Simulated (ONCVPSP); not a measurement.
Cutoff test, Lr, ONCV

ONCVPSP 4.0.1 input, shortened (lines: element, Z, core and valence counts, functional; n l f; lmax; l rc ep ncon nbas qcut; lloc lpopt rc5 dvloc0; l nproj debl; icmod fcfact rcfact), PBEsol, scalar-relativistic:

```
  Lr 103.00   12    4  -116133      upf
    1    0    2.00
    2    0    2.00
    2    1    6.00
    3    0    2.00
    3    1    6.00
    3    2   10.00
    4    0    2.00
    4    1    6.00
    4    2   10.00
    4    3   14.00
    5    0    2.00
    5    1    6.00
    5    2   10.00
    5    3   14.00
    6    0    2.00
    6    1    6.00
    3
    0    1.80    0.00    4    8    5.70
    1    2.05    0.00    4    7    8.50
    2    1.05    0.00    4    9   16.00
    3    1.15    0.00    4    9   15.40
    4    4    0.65    4.00
    0    2    3.30
    1    2    3.60
    2    3    3.40
    3    2    0.60
    3    3.50    1.75
```

In the s channel the program set the typed energies aside and used -3.568, 0.050 Ha. In the d channel the program set the typed energies aside and used -6.755, 0.250, 3.650 Ha. In the f channel the program set the typed energies aside and used -1.381, 0.250 Ha.

Task: For each optimised wave give the share of its norm inside rc, the residual kinetic energy above qcut (Ha) and the cutoffs (Ha) for errors of 10, 1, 0.1 and 0.01 mHa per electron.

Result:

```
         wave  norm inside rc  residual KE  10 mHa  1 mHa  0.1 mHa  0.01 mHa
           6s           0.942      2.0e-04    10.7   14.0     24.1      55.7
s projector 2           0.032      1.4e-04     8.2   13.1     17.3      58.5
           6p           0.876      3.0e-08    15.2   20.8     25.1      28.9
p projector 2           0.063      3.1e-08    13.2   20.1     25.0      29.0
           5d           0.918      2.6e-08    58.4   70.2     80.1      87.7
d projector 2           0.016      2.5e-08    42.0   55.5     67.0      75.6
d projector 3           0.019      6.8e-08    45.1   58.1     68.8      78.0
           5f           0.719      5.9e-07    74.8   88.8     99.9     108.1
f projector 2           0.043      1.1e-07    59.3   77.1     91.4     102.4
```

The occupied waves need 89 Ha and 100 Ha for 1 and 0.1 mHa. Note: ghosts flagged at negative energy: s at -582.2 eV, p at -384.0 eV; GHOST(+) flagged for s at 127.7 eV. A true bound ghost makes a file unfit for plane-wave use. 2 of 4 tests not solved or not reliable.

The ONCVPSP run behind this took 12 s of wall time on one thread (processor not recorded).
